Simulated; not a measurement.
The astatine ion At15+, 70 electrons, occupied as [Xe] 4f14 5d2 (the NIST ground configuration). Calculated with a radial shooting solver on a logarithmic mesh with Libxc functionals: Dirac Kohn-Sham, relativistic LDA (MacDonald-Vosko exchange, VWN5 correlation), spin-unpolarised, spherical densities, finite nucleus; open shells fill j = l - 1/2 first; Fermi nuclear charge, rms radius 5.5391 fm.

Unscreened Slater integrals over Kohn-Sham orbitals (cm^-1). Large and small components are both included. Empty in this configuration: 5d5/2.

F0(5d3/2,5d3/2): 209940
F2(5d3/2,5d3/2): 112560
F0(5d3/2,5p3/2): 219130
F2(5d3/2,5p3/2): 117100
G1(5d3/2,5p3/2): 148060
G3(5d3/2,5p3/2): 94231
F0(5d3/2,5p1/2): 226100
G1(5d3/2,5p1/2): 142390
F0(5d3/2,5s1/2): 229440
G2(5d3/2,5s1/2): 107290
F0(5d3/2,5d5/2): 207810
F2(5d3/2,5d5/2): 111390
G2(5d3/2,5d5/2): 111150
G4(5d3/2,5d5/2): 76509
F0(5p3/2,5p3/2): 230080
F2(5p3/2,5p3/2): 124890
F0(5p3/2,5p1/2): 238600
G2(5p3/2,5p1/2): 124900
F0(5p3/2,5s1/2): 242680
G1(5p3/2,5s1/2): 159480
F0(5p3/2,5d5/2): 216610
F2(5p3/2,5d5/2): 115210
G1(5p3/2,5d5/2): 144630
G3(5p3/2,5d5/2): 91999
F0(5p1/2,5p1/2): 248740
F0(5p1/2,5s1/2): 253580
G1(5p1/2,5s1/2): 176130
F0(5p1/2,5d5/2): 223220
G3(5p1/2,5d5/2): 86757
F0(5s1/2,5s1/2): 258810
F0(5s1/2,5d5/2): 226390
G2(5s1/2,5d5/2): 102070
F0(5d5/2,5d5/2): 205770
F2(5d5/2,5d5/2): 110410
F4(5d5/2,5d5/2): 76002

The run behind this took 0.11 s (wall time) on one thread (processor not recorded).
